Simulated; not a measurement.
The numbers below are computed, except where a source is named.
Question: Coherent X-ray form factor from a spherical all-electron density. Level of theory: scalar-relativistic Kohn-Sham, r2SCAN, spin-polarised, spherical densities, finite nucleus; meta-GGA in the generalised Kohn-Sham scheme; Fermi nuclear charge, rms radius of each element as measured or else 0.836 A^(1/3) + 0.57 fm (a radial shooting solver on a logarithmic mesh with Libxc functionals).

| sin(theta)/lambda (1/angstrom) | f0 (electrons) |
|---|---|
| 0.05 | 95.398 |
| 0.1 | 91.625 |
| 0.15 | 87.096 |
| 0.2 | 82.358 |
| 0.25 | 77.618 |
| 0.3 | 73.065 |
| 0.4 | 64.995 |
| 0.5 | 58.390 |
| 0.6 | 52.926 |
| 0.8 | 44.303 |
| 1 | 37.808 |
| 1.25 | 31.573 |
| 1.5 | 26.553 |
| 2 | 19.182 |

The species is in the configuration that NIST lists as its ground one. Which atom or ion scatters so?

Answer: Neutral berkelium, [Rn] 5f9 7s2. Extrapolating in s^2 from the first two rows gives f0(0) = 96.7, near the electron count 97; among species with that count, the fall with angle is slower the higher Z, and the table is that of Z = 97; from so few rows the species is fixed only to a neighbour or two.

Cost: the calculation behind this took 0.37 s of wall time on one thread (processor not recorded).
